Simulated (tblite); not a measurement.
Species: C4H6BF3Si.
Bonds: F1–C2, C2–Si3, Si3–C4, C4–C5, C5–C6 (triple), C6–B7, B7–F8, B7–F9. Hydrogens: H10, H11 on C2; H12, H13 on Si3; H14, H15 on C4.

Computed with GFN2-xTB (tblite), gas phase: L-BFGS steps from a force-field or distance-geometry start until the largest atomic force falls under 0.01 eV/Å.

Step 0: E = -783.0999 eV
```
atom  x, y, z in Å  |  force x, y, z in eV/Å
F1     -2.5934    1.8460    0.6011   -0.063   0.161  -0.261
C2     -1.9898    1.1871   -0.4628   -0.659   0.059   0.010
Si3    -1.5554   -0.5174    0.2142   -1.978  -0.128   1.425
C4     -0.2141   -1.3655   -0.7031    2.023  -0.954  -0.004
C5      1.0568   -0.6958   -0.4179   -0.531  -0.562  -0.378
C6      2.1151   -0.1479   -0.2148    1.431   0.532   0.645
B7      3.4893    0.5438    0.0422    1.062   0.813  -1.962
F8      4.7421   -0.1483   -0.1620   -2.921   1.807   0.807
F9      3.5397    1.9750   -0.0519    0.221  -3.223   0.508
H10    -1.1228    1.7819   -0.7317   -0.105   0.219  -0.349
H11    -2.7705    1.1018   -1.2612    0.765   0.435   0.416
H12    -1.3467   -0.4467    1.6825    0.128   0.046  -0.428
H13    -2.8058   -1.3134    0.0034    0.324   0.085   0.060
H14    -0.3862   -1.3806   -1.7853    0.153  -0.185   0.268
H15    -0.1626   -2.4119   -0.2803    0.149   0.896  -0.759
```

Step 1: E = -783.5529 eV
```
atom  x, y, z in Å  |  force x, y, z in eV/Å
F1     -2.5944    1.8482    0.5974   -0.185   0.294  -0.115
C2     -1.9992    1.1880   -0.4627   -0.026   0.071   0.168
Si3    -1.5837   -0.5193    0.2346   -0.651  -0.414   0.416
C4     -0.1852   -1.3791   -0.7032    0.226  -0.046   0.176
C5      1.0492   -0.7039   -0.4233    2.962   1.209   0.367
C6      2.1355   -0.1403   -0.2056   -1.614  -1.029  -0.077
B7      3.5045    0.5554    0.0142    0.123   0.175  -1.446
F8      4.7003   -0.1224   -0.1504   -1.830   1.281   0.579
F9      3.5429    1.9289   -0.0446    0.337  -1.922   0.363
H10    -1.1243    1.7850   -0.7367   -0.260   0.028  -0.249
H11    -2.7595    1.1080   -1.2552    0.385   0.383   0.086
H12    -1.3449   -0.4461    1.6764    0.128   0.066  -0.080
H13    -2.8012   -1.3122    0.0043   -0.005  -0.116   0.027
H14    -0.3840   -1.3833   -1.7815    0.167  -0.173   0.253
H15    -0.1604   -2.3991   -0.2911    0.244   0.192  -0.469
```

**Question.** Estimate the geometry and energy of step 2. (The exact step hangs on the optimiser's Hessian estimate; all steps are aligned on step 1, rigid shifts and turns removed.)

**Answer.** E = -783.5143 eV, largest force 5.831 eV/Å
```
atom  x, y, z in Å  |  force x, y, z in eV/Å
F1     -2.5994    1.8572    0.5908   -0.313   0.477   0.092
C2     -2.0101    1.1904   -0.4588    0.732  -0.062   0.489
Si3    -1.6289   -0.5303    0.2659    1.100  -0.266  -0.820
C4     -0.1486   -1.3950   -0.6994   -0.325   1.974   0.360
C5      1.1059   -0.6861   -0.4211   -4.656  -2.828  -1.191
C6      2.1225   -0.1545   -0.1972    5.138   2.556   1.031
B7      3.5238    0.5719   -0.0482   -3.873  -2.023  -0.462
F8      4.6145   -0.0661   -0.1251    2.215  -1.144   0.039
F9      3.5537    1.8364   -0.0287    0.353   2.682   0.207
H10    -1.1316    1.7891   -0.7476   -0.318  -0.169  -0.081
H11    -2.7391    1.1232   -1.2468   -0.228   0.263  -0.452
H12    -1.3401   -0.4439    1.6679    0.144   0.100   0.515
H13    -2.7963   -1.3134    0.0058   -0.682  -0.531  -0.075
H14    -0.3780   -1.3899   -1.7717    0.285  -0.072   0.252
H15    -0.1528   -2.3809   -0.3132    0.428  -0.957   0.095
```

The energy changes by +0.0385 eV. The first-order estimate −F·Δx gives -0.8549 eV and the mean of the old and new forces, exact on a quadratic surface, +0.1327 eV. The step makes an angle of 30° with the force vector and moves no atom by more than 0.106 Å. The energy falls at the start of this step and ends higher, so the step passed the lowest point of its straight line.

The cost below is that of the whole relaxation. Time: 0.97 s of wall time. Hardware: Arm Neoverse V1, one thread, shared host with 32 logical CPUs at a one-minute load of 19.
